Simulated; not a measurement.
Reactions of C$_{7}$H$_{16}$ (`CC(C)CC(C)C`).

Gas-phase electronic energies from the program, PBE0-D4/def2-TZVP geometries. CCSD(T)/CBS adds triple-zeta CCSD(T) − MP2 to the extrapolated MP2 energy (def2 sets, frozen cores). This one scheme is used for every species. DFT in def2-TZVPP. Elements past krypton have def2 core potentials. For Ge, Hf, In outer-core shells are correlated without core-valence functions, which leaves a few kJ/mol of doubt a bond. Scalar relativity is left out up to krypton. One conformer a species, not always the lowest.

```csv
reaction,CCSD(T)/CBS(def2) (kcal/mol)
`CC(C)CC(C)C` + `O[SiH](O)S` → `CS[SiH](O)O` + `CCCC(C)C`,4.2
`CC(C)CC(C)C` + `[NH2][InH][Cl]` → `CC(C)[NH][InH][Cl]` + `CC(C)C`,4.7
`CC(C)CC(C)C` + `F[Si](F)(F)S` → `CS[Si](F)(F)F` + `CCCC(C)C`,?
`CC(C)CC(C)C` + `[NH2][Hf]([F])([Cl])[Cl]` → `CC(C)[NH][Hf]([F])([Cl])[Cl]` + `CC(C)C`,3.9
`CC(C)CC(C)C` + `[OH][GeH]([OH])[F]` → `C[O][GeH]([OH])[F]` + `CCCC(C)C`,15.4
`CC(C)CC(C)C` + `CC(=O)CC(C)=O` → `CC(=O)CC(=O)CC(C)C` + `CC(C)C`,-0.4
`CC(C)CC(C)C` + `ClBCl` → `CC(C)CB(Cl)Cl` + `CCC`,?
```

**Question.** Fill in the missing values. (Best estimate.)

**Answer.** The calculation gave: `CC(C)CC(C)C` + `F[Si](F)(F)S` → `CS[Si](F)(F)F` + `CCCC(C)C`: +4.3 kcal/mol; `CC(C)CC(C)C` + `ClBCl` → `CC(C)CB(Cl)Cl` + `CCC`: -10.5 kcal/mol.

Largest T1 diagnostic: 0.015, for `CC(=O)CC(C)=O`.

Wall times of runs on species here: PBE0-D4/def2-TZVP vibrational analysis (12 runs), 13 s to 3.7 min each. They ran on 2 to 8 threads of various AMD EPYC, Arm Neoverse and Intel Xeon processors (where recorded), plus one NVIDIA H100 GPU for 2 of the runs. Some shared hosts and GPUs; development build.
